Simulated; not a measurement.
Exchange energies: the exact (Fock) value of the Kohn-Sham orbitals and density-functional approximations, as 100 (|E| - |E exact|)/|E exact|, negative where the magnitude is too small. Species: Cl2+ [Ne] 3s2 3p3; As4+ [Ar] 3d10 4s1; Ra [Rn] 7s2; Se11+ [Ar] 3d5; Os3+ [Xe] 4f14 5d5. Method: non-relativistic Kohn-Sham, exchange-only PBE, spin-polarised, spherical densities, point nucleus; computed with a radial shooting solver on a logarithmic mesh with Libxc functionals. Every spin shell is full or empty, so the densities are truly spherical. Functionals are evaluated on that one density, not self-consistently.

functional	Cl2+	As4+	Ra	Se11+	Os3+
exact (hartree)	-26.8791	-80.1587	-401.248	-77.0160	-316.140
LDA	-7.87	-5.70	-3.69	-6.27	-3.84
PBE	-0.55	-0.33	-0.38	-0.60	-0.28
revPBE	-0.14	-0.12	-0.30	-0.32	-0.19
RPBE	0.00	-0.04	-0.27	-0.24	-0.15
PW91	-0.13	+0.10	+0.01	-0.17	+0.11
AM05	-6.89	-5.18	-3.51	-5.63	-3.62
B86b	+0.07	+0.16	-0.04	-0.08	+0.07
APBE	+0.57	+0.53	+0.19	+0.30	+0.32
TPSS	+0.19	+0.03	-0.49	-0.14	-0.35
revTPSS	-0.49	-0.69	-0.93	-0.85	-0.84
SCAN	+0.27	+0.29	0.00	+0.19	+0.11
r2SCAN	0.00	+0.04	-0.24	-0.10	-0.12
Tao-Mo	-0.17	-0.56	-0.87	-0.67	-0.77
MVS	-0.23	+0.08	+0.02	-0.10	+0.12

Timing: 5 timed runs behind this took 0.12 to 0.31 s of wall time each (median 0.17 s), on one thread (processor not recorded).
